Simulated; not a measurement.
```yaml
crystal:
  periodic: [false, false, false]
  atoms:
    - {symbol: Sr, position_ang: [1.007467, -3.725105, 0.009956]}
    - {symbol: Sr, position_ang: [2.118095, -1.434001, 3.030568]}
    - {symbol: Sr, position_ang: [3.880852, -0.541041, -0.390330]}
    - {symbol: Sr, position_ang: [0.131464, -0.039379, -0.134669]}
    - {symbol: Sr, position_ang: [1.631649, -1.801578, -3.383869]}
    - {symbol: S, position_ang: [-0.298010, -2.111293, 1.955148]}
    - {symbol: S, position_ang: [2.095032, 0.643294, -2.261314]}
    - {symbol: S, position_ang: [-0.589359, -2.331548, -1.887543]}
    - {symbol: S, position_ang: [3.422090, -3.200191, -1.658941]}
    - {symbol: S, position_ang: [2.386263, 0.863601, 1.580937]}
    - {symbol: S, position_ang: [3.640857, -3.034759, 1.226357]}
basis:
  gaussian: {orbitals: def2-TZVPD, initial_orbitals: start.molden}
total_charge: -1
magnetization: {spin_polarized: true, initial_magnetization: 1}
hamiltonian: {xc: pbe0, dispersion: d4}
scf: {omitted_lower_state_checks: [starts]}
output: {orbitals: {seedname: orbitals}}
```

The file start.molden holds the orbitals of an earlier run on this structure, at another level or in another basis.

```sh
$ dft run in.yaml --threads 4 --pin off --events-out ev --progress --plain --max-ram 6963MiB
```

Q: Does this run fit into the memory that it is given?

A: No. It has 441 basis functions, and the program plans for 8 GiB where 7 GiB are given.

The PBE0-D4/def2-TZVPD single point behind this (11 atoms in its input) lasted 36 s of wall time on 4 threads of AMD EPYC. The host was shared with other jobs. The program was a development build.
